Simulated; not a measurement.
Program: an electronic-structure code.

input.yaml

```yaml
crystal:
  periodic: [false, false, false]
  atoms:
    - { symbol: F, position_ang: [-0.944188, 2.015531, -2.733569] }
    - { symbol: Al, position_ang: [-0.271549, 1.93849, -1.230952] }
    - { symbol: Al, position_ang: [-0.302033, -0.553475, -0.48322] }
    - { symbol: S, position_ang: [0.699914, -0.887923, 1.826885] }
    - { symbol: H, position_ang: [0.281004, 3.142866, -0.408174] }
    - { symbol: H, position_ang: [-0.679513, -2.03719, -0.827292] }
    - { symbol: H, position_ang: [-0.280644, -1.676124, 2.333148] }
    - { symbol: H, position_ang: [1.497009, -1.942174, 1.523175] }
total_charge: 1
basis:
  gaussian: { orbitals: def2-SVP }
hamiltonian:
  xc: cam_b3lyp
  dispersion: d4
neb:
  order_check: false
  images: 0
  f_tol: 0.03
  max_iterations: 8
  climbing: false
  final_atoms:
    - { symbol: F, position_ang: [-0.87309104, 2.0583894, -2.66106448] }
    - { symbol: Al, position_ang: [-0.32373672, 1.85232732, -1.12176363] }
    - { symbol: Al, position_ang: [-0.29731128, -0.69819162, -0.6094874] }
    - { symbol: S, position_ang: [0.02890715, -1.25645088, 1.78550383] }
    - { symbol: H, position_ang: [0.11020648, 2.98542783, -0.13996414] }
    - { symbol: H, position_ang: [-0.46792795, -2.16222081, -1.14564378] }
    - { symbol: H, position_ang: [1.01271734, -0.42056341, 2.19185932] }
    - { symbol: H, position_ang: [0.81023603, -2.35871683, 1.70056128] }
  initial_path:
    images:
      - { positions_ang: [[-0.944188, 2.015531, -2.733569], [-0.271549, 1.93849, -1.230952], [-0.302033, -0.553475, -0.48322], [0.699914, -0.887923, 1.826885], [0.281004, 3.142866, -0.408174], [-0.679513, -2.03719, -0.827292], [-0.280644, -1.676124, 2.333148], [1.497009, -1.942174, 1.523175]] }
      - { positions_ang: [[-0.91866239, 2.1139387, -2.70888032], [-0.28506204, 1.88077534, -1.24176022], [-0.31426283, -0.60213117, -0.4944755], [0.67964635, -0.94916547, 1.8024998], [0.29019598, 2.98342936, -0.33631417], [-0.67868941, -2.09128601, -0.80820128], [-0.34723913, -1.52388484, 2.33105768], [1.57407349, -1.81167493, 1.456075]] }
      - { positions_ang: [[-0.89313677, 2.21234641, -2.68419164], [-0.29857509, 1.82306069, -1.25256843], [-0.32649267, -0.65078733, -0.505731], [0.65937869, -1.01040794, 1.7781146], [0.29938795, 2.82399272, -0.26445433], [-0.67786582, -2.14538201, -0.78911056], [-0.41383427, -1.37164568, 2.32896737], [1.65113798, -1.68117585, 1.388975]] }
      - { positions_ang: [[-0.86761116, 2.31075411, -2.65950296], [-0.31208813, 1.76534603, -1.26337665], [-0.3387225, -0.6994435, -0.5169865], [0.63911104, -1.07165041, 1.75372941], [0.30857993, 2.66455608, -0.1925945], [-0.67704222, -2.19947802, -0.77001985], [-0.4804294, -1.21940652, 2.32687705], [1.72820246, -1.55067678, 1.32187499]] }
      - { positions_ang: [[-0.84208555, 2.40916181, -2.63481428], [-0.32560118, 1.70763138, -1.27418487], [-0.35095234, -0.74809966, -0.528242], [0.61884338, -1.13289288, 1.72934421], [0.3177719, 2.50511944, -0.12073466], [-0.67621863, -2.25357403, -0.75092913], [-0.54702454, -1.06716736, 2.32478673], [1.80526695, -1.4201777, 1.25477499]] }
      - { positions_ang: [[-0.83418589, 2.41392386, -2.62675822], [-0.33139982, 1.69805775, -1.26205283], [-0.3504277, -0.76417929, -0.54227171], [0.54428707, -1.17384042, 1.7247463], [0.2987944, 2.48762631, -0.09093357], [-0.65270918, -2.26746634, -0.78630155], [-0.40331772, -0.92766063, 2.30908799], [1.72895884, -1.46646024, 1.27448458]] }
      - { positions_ang: [[-0.84391218, 2.32504024, -2.63533479], [-0.32948404, 1.73662514, -1.22698053], [-0.3371486, -0.74768237, -0.55907563], [0.41544209, -1.19449303, 1.73993568], [0.25164742, 2.61207669, -0.10319121], [-0.60651387, -2.24115496, -0.87613711], [-0.04930896, -0.80088632, 2.27978083], [1.49927814, -1.68952439, 1.38100375]] }
      - { positions_ang: [[-0.85363847, 2.23615663, -2.64391135], [-0.32756827, 1.77519253, -1.19190823], [-0.32386949, -0.73118545, -0.57587955], [0.28659711, -1.21514565, 1.75512506], [0.20450044, 2.73652707, -0.11544885], [-0.56031857, -2.21484358, -0.96597266], [0.30469981, -0.67411202, 2.25047366], [1.26959744, -1.91258854, 1.48752293]] }
      - { positions_ang: [[-0.86336475, 2.14727302, -2.65248792], [-0.32565249, 1.81375992, -1.15683593], [-0.31059039, -0.71468853, -0.59268348], [0.15775213, -1.23579826, 1.77031445], [0.15735346, 2.86097745, -0.1277065], [-0.51412326, -2.18853219, -1.05580822], [0.65870857, -0.54733771, 2.22116649], [1.03991673, -2.13565268, 1.5940421]] }
      - { positions_ang: [[-0.87309104, 2.0583894, -2.66106448], [-0.32373672, 1.85232732, -1.12176363], [-0.29731128, -0.69819162, -0.6094874], [0.02890715, -1.25645088, 1.78550383], [0.11020648, 2.98542783, -0.13996414], [-0.46792795, -2.16222081, -1.14564378], [1.01271734, -0.42056341, 2.19185932], [0.81023603, -2.35871683, 1.70056128]] }
```

Launched with:

```bash
$ dft run input.yaml --threads 2 --pin off --max-ram 3072MiB --backend cpu --events-out ev --progress --plain --runs-dir out
```

What happens when this is run?

The input was rejected before any iteration.

```
Error: 2 input errors — fix all and re-run
  1. invalid value for `neb.images`: must be ≥ 1; got 0
  2. invalid value for `neb.initial_path`: its number of entries is 10 where neb.images is 0 — a listed band holds both endpoints and every movable image in path order, neb.images + 2 = 2 entries, and is never re-spaced: set neb.images to 8, or list 2 entries
```

The CAM-B3LYP-D4/def2-SVP path search behind this (8 atoms in its input) lasted 0.02 s of wall time on 2 threads of Intel Xeon 6975P-C (Granite Rapids). The host was shared, and the program was a development build.
